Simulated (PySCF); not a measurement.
C3H6O3, charge +2, singlet, geometry from GFN2-xTB of the parent state (a state made from the parent by changing its charge); PySCF with HF/STO-3G.

The PySCF input:
```python
from pyscf import gto, scf

mol = gto.M(
    atom='''
C     2.32517331    0.09994214    0.05033470
O     1.10482066   -0.54437804    0.39359877
C    -0.00225252    0.06041020   -0.03827659
O    -0.04037348    1.07614926   -0.67209545
O    -1.06015611   -0.65053184    0.35332550
C    -2.32406787   -0.12639913   -0.03399431
H     2.33572923    1.12457047    0.42682949
H     3.11149818   -0.48764306    0.51637074
H     2.45383247    0.12126973   -1.03361495
H    -3.06483642   -0.80965771    0.37240314
H    -2.40104093   -0.07929089   -1.12196490
H    -2.46262854    0.87711717    0.37296294
''',
    basis='sto-3g',
    charge=2,
    verbose=4,
)

mf = scf.RHF(mol)
mf.kernel()
mf.analyze()
```

Output, abridged:

```
PySCF version 2.14.0

[INPUT] verbose = 4
[INPUT] num. atoms = 12
[INPUT] num. electrons = 46
[INPUT] charge = 2
[INPUT] spin (= nelec alpha-beta = 2S) = 0
[INPUT] symmetry False subgroup None
[INPUT] Mole.unit = angstrom
[INPUT] Symbol           X                Y                Z      unit          X                Y                Z       unit  Magmom
[INPUT]  1 C      2.325173310000   0.099942140000   0.050334700000 AA    4.393940748048   0.188863272903   0.095118797562 Bohr   0.0
[INPUT]  2 O      1.104820660000  -0.544378040000   0.393598770000 AA    2.087808464161  -1.028725403828   0.743793878266 Bohr   0.0
[INPUT]  3 C     -0.002252520000   0.060410200000  -0.038276590000 AA   -0.004256645890   0.114158733130  -0.072332272082 Bohr   0.0
[INPUT]  4 O     -0.040373480000   1.076149260000  -0.672095450000 AA   -0.076294819896   2.033627370553  -1.270076330066 Bohr   0.0
[INPUT]  5 O     -1.060156110000  -0.650531840000   0.353325500000 AA   -2.003404697184  -1.229327012909   0.667688427825 Bohr   0.0
[INPUT]  6 C     -2.324067870000  -0.126399130000  -0.033994310000 AA   -4.391851769201  -0.238859738083  -0.064239935694 Bohr   0.0
[INPUT]  7 H      2.335729230000   1.124570470000   0.426829490000 AA    4.413888545841   2.125130196073   0.806590837988 Bohr   0.0
[INPUT]  8 H      3.111498180000  -0.487643060000   0.516370740000 AA    5.879879397283  -0.921511829945   0.975799277339 Bohr   0.0
[INPUT]  9 H      2.453832470000   0.121269730000  -1.033614950000 AA    4.637071323865   0.229166576900  -1.953249173756 Bohr   0.0
[INPUT] 10 H     -3.064836420000  -0.809657710000   0.372403140000 AA   -5.791701450392  -1.530031326543   0.703739942528 Bohr   0.0
[INPUT] 11 H     -2.401040930000  -0.079290890000  -1.121964900000 AA   -4.537309771571  -0.149838066273  -2.120206382375 Bohr   0.0
[INPUT] 12 H     -2.462628540000   0.877117170000   0.372962940000 AA   -4.653693487138   1.657511230454   0.704797811213 Bohr   0.0

nuclear repulsion = 253.043171659719
number of shells = 24
number of NR pGTOs = 108
number of NR cGTOs = 36
basis = sto-3g
ecp = {}

******** <class 'pyscf.scf.hf.RHF'> ********
method = RHF
initial guess = minao
damping factor = 0
level_shift factor = 0
DIIS = <class 'pyscf.scf.diis.CDIIS'>
diis_start_cycle = 1
diis_space = 8
diis_damp = 0
SCF conv_tol = 1e-09
SCF conv_tol_grad = None
SCF max_cycles = 50
direct_scf = True
direct_scf_tol = 1e-13
Set gradient conv threshold to 3.16228e-05
Initial guess from minao.
init E= -338.64909182533
  HOMO = -0.375277340780631  LUMO = -0.337224404359086  gap/eV = 1.03547
cycle= 1 E= -335.905125653735  delta_E= 2.74  |g|= 0.901  |ddm|= 4.41
  HOMO = -0.740654111511712  LUMO = -0.699622495210083  gap/eV = 1.11653
cycle= 2 E= -335.213099842102  delta_E= 0.692  |g|= 1.69  |ddm|=  3.3
  HOMO = -0.861080240291457  LUMO = -0.730043464966542  gap/eV = 3.56569
cycle= 3 E= -336.114439761216  delta_E= -0.901  |g|= 0.538  |ddm|= 3.04
  HOMO = -0.840261349077403  LUMO = -0.719397481633922  gap/eV = 3.28887
cycle= 4 E= -336.180646868164  delta_E= -0.0662  |g|= 0.259  |ddm|= 0.401
  HOMO = -0.824343899518665  LUMO = -0.656575483606398  gap/eV = 4.56521
cycle= 5 E= -336.204992222855  delta_E= -0.0243  |g|= 0.118  |ddm|= 0.344
  HOMO = -0.830465720160356  LUMO = -0.648401291864298  gap/eV = 4.95423
cycle= 6 E= -336.211164937662  delta_E= -0.00617  |g|= 0.0298  |ddm|= 0.193
  HOMO = -0.830708988908035  LUMO = -0.643896608138872  gap/eV = 5.08342
cycle= 7 E= -336.212702310547  delta_E= -0.00154  |g|= 0.0224  |ddm|= 0.13
  HOMO = -0.833221935189015  LUMO = -0.641827751401568  gap/eV = 5.20810
cycle= 8 E= -336.213826689845  delta_E= -0.00112  |g|= 0.0253  |ddm|= 0.118
  HOMO = -0.835396757938283  LUMO = -0.641558130020209  gap/eV = 5.27462
cycle= 9 E= -336.214398291483  delta_E= -0.000572  |g|= 0.0263  |ddm|= 0.0591
  HOMO = -0.838966551427588  LUMO = -0.641500435094408  gap/eV = 5.37333
cycle= 10 E= -336.215239544867  delta_E= -0.000841  |g|= 0.0287  |ddm|= 0.0844
  HOMO = -0.828247142097066  LUMO = -0.640866660545199  gap/eV = 5.09888
cycle= 11 E= -336.212637741419  delta_E= 0.0026  |g|= 0.0205  |ddm|= 0.278
  HOMO = -0.807010878104598  LUMO = -0.633774340167419  gap/eV = 4.71401
cycle= 12 E= -336.208257223602  delta_E= 0.00438  |g|= 0.0467  |ddm|= 0.603
  HOMO = -0.803902657055406  LUMO = -0.628968861445446  gap/eV = 4.76019
cycle= 13 E= -336.207370142073  delta_E= 0.000887  |g|= 0.0636  |ddm|= 0.0531
  HOMO = -0.81221371810481  LUMO = -0.639655425943912  gap/eV = 4.69555
cycle= 14 E= -336.209041538415  delta_E= -0.00167  |g|= 0.0213  |ddm|= 0.106
  HOMO = -0.801577035902899  LUMO = -0.629600163174747  gap/eV = 4.67973
cycle= 15 E= -336.207175232684  delta_E= 0.00187  |g|= 0.0562  |ddm|= 0.32
  HOMO = -0.799259190489305  LUMO = -0.626324527539249  gap/eV = 4.70579
cycle= 16 E= -336.206597763037  delta_E= 0.000577  |g|= 0.069  |ddm|= 0.0515
  HOMO = -0.804264276192577  LUMO = -0.633551026348363  gap/eV = 4.64534
cycle= 17 E= -336.207675914387  delta_E= -0.00108  |g|= 0.043  |ddm|= 0.0904
  HOMO = -0.807307540388218  LUMO = -0.63766390028662  gap/eV = 4.61624
cycle= 18 E= -336.208090301758  delta_E= -0.000414  |g|= 0.0271  |ddm|= 0.0837
  HOMO = -0.81059661358349  LUMO = -0.641958042502006  gap/eV = 4.58889
cycle= 19 E= -336.208334909356  delta_E= -0.000245  |g|= 0.0116  |ddm|= 0.0365
  HOMO = -0.81347789646938  LUMO = -0.645545866629111  gap/eV = 4.56966
cycle= 20 E= -336.20839171103  delta_E= -5.68e-05  |g|= 0.00232  |ddm|= 0.0389
  HOMO = -0.812946212101068  LUMO = -0.645062047046197  gap/eV = 4.56836
cycle= 21 E= -336.208389990991  delta_E= 1.72e-06  |g|= 0.000705  |ddm|= 0.0231
  HOMO = -0.812879146555014  LUMO = -0.644992846188282  gap/eV = 4.56842
cycle= 22 E= -336.208389818346  delta_E= 1.73e-07  |g|= 0.000444  |ddm|= 0.00971
  HOMO = -0.812783665224975  LUMO = -0.644878197178648  gap/eV = 4.56894
cycle= 23 E= -336.208389961158  delta_E= -1.43e-07  |g|= 0.000137  |ddm|= 0.00278
  HOMO = -0.812793105872679  LUMO = -0.644875191190804  gap/eV = 4.56928
cycle= 24 E= -336.20838990864  delta_E= 5.25e-08  |g|= 9.91e-05  |ddm|= 0.00241
  HOMO = -0.812789398752923  LUMO = -0.644870100827437  gap/eV = 4.56932
cycle= 25 E= -336.208389911756  delta_E= -3.12e-09  |g|= 8.42e-05  |ddm|= 0.000635
  HOMO = -0.812791538315464  LUMO = -0.64486988760953  gap/eV = 4.56938
cycle= 26 E= -336.208389914009  delta_E= -2.25e-09  |g|= 7.58e-05  |ddm|= 0.00112
  HOMO = -0.812796118050429  LUMO = -0.644873947321691  gap/eV = 4.56940
cycle= 27 E= -336.208389931273  delta_E= -1.73e-08  |g|= 5.04e-05  |ddm|= 0.00109
  HOMO = -0.812794331211929  LUMO = -0.644870115734341  gap/eV = 4.56945
cycle= 28 E= -336.208389941474  delta_E= -1.02e-08  |g|= 2.96e-05  |ddm|= 0.000923
  HOMO = -0.812793830925684  LUMO = -0.644869377137721  gap/eV = 4.56946
cycle= 29 E= -336.208389947578  delta_E= -6.1e-09  |g|= 1.97e-05  |ddm|= 0.000871
  HOMO = -0.81279381437759  LUMO = -0.644869379700678  gap/eV = 4.56946
cycle= 30 E= -336.208389949937  delta_E= -2.36e-09  |g|= 1.32e-05  |ddm|= 0.00065
  HOMO = -0.812793490499255  LUMO = -0.644869665003148  gap/eV = 4.56944
cycle= 31 E= -336.208389950709  delta_E= -7.71e-10  |g|= 1.1e-05  |ddm|= 0.000147
  HOMO = -0.812793605420855  LUMO = -0.644869456969493  gap/eV = 4.56945
Extra cycle  E= -336.208389950883  delta_E= -1.74e-10  |g|= 8.29e-06  |ddm|= 3.26e-05
converged SCF energy = -336.208389950883
**** SCF Summaries ****
Total Energy =                        -336.208389950882633
Nuclear Repulsion Energy =             253.043171659719093
One-electron Energy =                 -939.518217036680653
Two-electron Energy =                  350.266655426078955
Two-electron Coulomb Energy =          391.613806332007641
DFT Exchange-Correlation Energy =      -41.347150905928686
HOMO-LUMO gap [eV] =                     4.569448825589798
**** MO energy ****
MO #1   energy= -21.1114818971334  occ= 2
MO #2   energy= -21.1106657730496  occ= 2
MO #3   energy= -20.8212204009201  occ= 2
MO #4   energy= -11.8059581965645  occ= 2
MO #5   energy= -11.6197198501811  occ= 2
MO #6   energy= -11.6194868865688  occ= 2
MO #7   energy= -2.05098668238053  occ= 2
MO #8   energy= -1.95686743933419  occ= 2
MO #9   energy= -1.83343591391447  occ= 2
MO #10  energy= -1.50030603232182  occ= 2
MO #11  energy= -1.39651630179849  occ= 2
MO #12  energy= -1.25918528492163  occ= 2
MO #13  energy= -1.25202094579968  occ= 2
MO #14  energy= -1.16390630996044  occ= 2
MO #15  energy= -1.15873302784441  occ= 2
MO #16  energy= -1.09803794327834  occ= 2
MO #17  energy= -1.06219214305004  occ= 2
MO #18  energy= -1.0375696504358   occ= 2
MO #19  energy= -0.985187047470308 occ= 2
MO #20  energy= -0.974817147521312 occ= 2
MO #21  energy= -0.970265567338934 occ= 2
MO #22  energy= -0.891097189084228 occ= 2
MO #23  energy= -0.812793605420855 occ= 2
MO #24  energy= -0.644869456969493 occ= 0
MO #25  energy= -0.195469931032053 occ= 0
MO #26  energy= -0.0687528240673693 occ= 0
MO #27  energy= 0.0374790428038983 occ= 0
MO #28  energy= 0.099354129550679  occ= 0
MO #29  energy= 0.144323874936457  occ= 0
MO #30  energy= 0.216902782114427  occ= 0
MO #31  energy= 0.218771043473773  occ= 0
 ** Mulliken pop on meta-lowdin orthogonal AOs  **
 ** Mulliken pop  **
pop of  0 C 1s            1.99981
pop of  0 C 2s            1.06470
pop of  0 C 2px           0.77904
pop of  0 C 2py           1.03886
pop of  0 C 2pz           1.06108
pop of  1 O 1s            1.99991
pop of  1 O 2s            1.68677
pop of  1 O 2px           1.27530
pop of  1 O 2py           1.51285
pop of  1 O 2pz           1.27140
pop of  2 C 1s            1.99993
pop of  2 C 2s            0.95399
pop of  2 C 2px           0.79593
pop of  2 C 2py           0.91887
pop of  2 C 2pz           1.00824
pop of  3 O 1s            1.99991
pop of  3 O 2s            1.76061
pop of  3 O 2px           1.80605
pop of  3 O 2py           1.27081
pop of  3 O 2pz           1.24046
pop of  4 O 1s            1.99991
pop of  4 O 2s            1.68673
pop of  4 O 2px           1.28227
pop of  4 O 2py           1.50576
pop of  4 O 2pz           1.27246
pop of  5 C 1s            1.99981
pop of  5 C 2s            1.06467
pop of  5 C 2px           0.75005
pop of  5 C 2py           1.07760
pop of  5 C 2pz           1.05131
pop of  6 H 1s            0.80045
pop of  7 H 1s            0.83671
pop of  8 H 1s            0.79511
pop of  9 H 1s            0.83689
pop of  10 H 1s           0.79759
pop of  11 H 1s           0.79817
 ** Mulliken atomic charges  **
charge of    0C =      0.05651
charge of    1O =      0.25377
charge of    2C =      0.32304
charge of    3O =     -0.07783
charge of    4O =      0.25287
charge of    5C =      0.05656
charge of    6H =      0.19955
charge of    7H =      0.16329
charge of    8H =      0.20489
charge of    9H =      0.16311
charge of   10H =      0.20241
charge of   11H =      0.20183

WARN: System has nonzero charge 2; the dipole moment is origin-dependent.
Location of origin: [0. 0. 0.]

Dipole moment(X, Y, Z, Debye):  0.03576, -0.65177,  0.34503
```
